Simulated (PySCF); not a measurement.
BFO, charge -1, doublet, at the geometry optimised at the base level (a state made from the parent by changing its charge; the spin is typed, not shown lowest). Base run: HF/6-31G*, frequencies (PySCF).

Here is a job for PySCF.
```python
from pyscf import gto, scf
from pyscf.hessian import thermo

mol = gto.M(
    atom='''
F    -1.14864827    0.18390028    0.09879902
B     0.09195458   -0.38886363   -0.24940129
O     1.23475770    0.03615195    0.04472690
''',
    basis='6-31g*',
    charge=-1,
    spin=1,
    verbose=3,
)

mf = scf.UHF(mol)
mf.kernel()
hess = mf.Hessian().kernel()
freq = thermo.harmonic_analysis(mf.mol, hess)
thermo.dump_normal_mode(mf.mol, freq)
th = thermo.thermo(mf, freq['freq_au'], 298.15, 101325)
thermo.dump_thermo(mf.mol, th)
```

Variants of this job, named by their change:

```json
[
 {"change": "base", "lowest frequency (cm⁻¹, imaginary negative)": "578", "highest frequency (cm⁻¹)": "1747", "ZPE (kcal/mol)": "4.72", "G - E (kcal/mol)": "-10.61", "S (cal/mol/K)": "59.8", "symmetry number": "1"},
 {"change": "basis, same geometry = STO-3G", "lowest frequency (cm⁻¹, imaginary negative)": "615", "highest frequency (cm⁻¹)": "1847", "ZPE (kcal/mol)": "5.14", "G - E (kcal/mol)": "-10.18", "S (cal/mol/K)": "59.7", "symmetry number": "1"},
 {"change": "rotations projected out = off", "lowest frequency (cm⁻¹, imaginary negative)": "-3", "highest frequency (cm⁻¹)": "1747", "ZPE (kcal/mol)": "4.72", "G - E (kcal/mol)": "-17.23", "S (cal/mol/K)": "86.0", "symmetry number": "1"},
 {"change": "basis, same geometry = cc-pVDZ", "lowest frequency (cm⁻¹, imaginary negative)": "573", "highest frequency (cm⁻¹)": "1721", "ZPE (kcal/mol)": "4.66", "G - E (kcal/mol)": "-10.67", "S (cal/mol/K)": "59.8", "symmetry number": "1"},
 {"change": "geometry = the start, not optimised at this level", "lowest frequency (cm⁻¹, imaginary negative)": "247", "highest frequency (cm⁻¹)": "1725", "ZPE (kcal/mol)": "3.66", "G - E (kcal/mol)": "-12.08", "S (cal/mol/K)": "62.1", "symmetry number": "1"},
 {"change": "temperature (K) = 100", "lowest frequency (cm⁻¹, imaginary negative)": "578", "highest frequency (cm⁻¹)": "1747", "ZPE (kcal/mol)": "4.72", "G - E (kcal/mol)": "0.46", "S (cal/mol/K)": "50.5", "symmetry number": "1"},
 {"change": "geometry = optimised, then displaced by 0.05 Å", "lowest frequency (cm⁻¹, imaginary negative)": "597", "highest frequency (cm⁻¹)": "1851", "ZPE (kcal/mol)": "5.02", "G - E (kcal/mol)": "-10.30", "S (cal/mol/K)": "59.7", "symmetry number": "1"},
 {"change": "pressure (Pa) = 100", "lowest frequency (cm⁻¹, imaginary negative)": "578", "highest frequency (cm⁻¹)": "1747", "ZPE (kcal/mol)": "4.72", "G - E (kcal/mol)": "-14.71", "S (cal/mol/K)": "73.6", "symmetry number": "1"},
 {"change": "temperature (K) = 200", "lowest frequency (cm⁻¹, imaginary negative)": "578", "highest frequency (cm⁻¹)": "1747", "ZPE (kcal/mol)": "4.72", "G - E (kcal/mol)": "-4.91", "S (cal/mol/K)": "56.2", "symmetry number": "1"}
]
```

Harmonic values, unscaled, for an ideal gas; the base geometry was optimised at the base level, and rows that don't name a geometry use it.

Open shells are given as the SCF converged; they aren't shown to be the lowest states.

With rotations not projected out, the SCF state is the same as in the base run. The -3 cm⁻¹ is a leftover rotation, not a sign of a saddle, and that row's S and G - E are artefacts: near-zero rotational modes are counted as vibrations on top of the rigid-rotor term.
